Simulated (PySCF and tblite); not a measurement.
Values are calculated unless marked as measured or tabulated.
System: C₇H₉NO, numbered as in [CH2:1]=[CH:2][N:3]1[CH2:4][C:5]([CH3:6])=[CH:7][C:8]1=[O:9].

For the rotation about the C2–N3 bond (torsion C1–C2–N3–C4 from 0° to 180°, rising): electronic barrier 10.24 kcal/mol, zero-point change -0.62 kcal/mol, thermal and entropy terms at 350 K a further 0.36 kcal/mol (symmetry numbers apart). The minimum is Cs, the saddle C1. Level: PBE0/pcSseg-1 + D3(BJ) on GFN2-xTB stationary points, with GFN2-xTB thermal terms. Rates follow Eyring's equation with the number of equivalent paths and no tunnelling. Run with tblite and PySCF.

How many equivalent paths lead out of the minimum?

2: the symmetry number of the minimum is 1, that of the saddle displaced along its mode 1, and the displaced saddle is chiral while the minimum is not, which doubles the count.

Work out the rate at 350 K.

ΔG‡ = 9.98 kcal/mol; k_B T/h = 7.3×10¹² s⁻¹; exp(−ΔG‡/RT) = 5.9×10⁻⁷; times 2 gives k = 8.6×10⁶ s⁻¹. Wigner's tunnelling factor for the 136i cm⁻¹ mode would be 1.01.

Cost: the calculation behind this (18 atoms in its input) took 1.8 min of wall time on one thread of Intel Xeon Platinum 8581C, with a peak memory of 0.9 GiB. The host was shared with other jobs, which can slow a run.
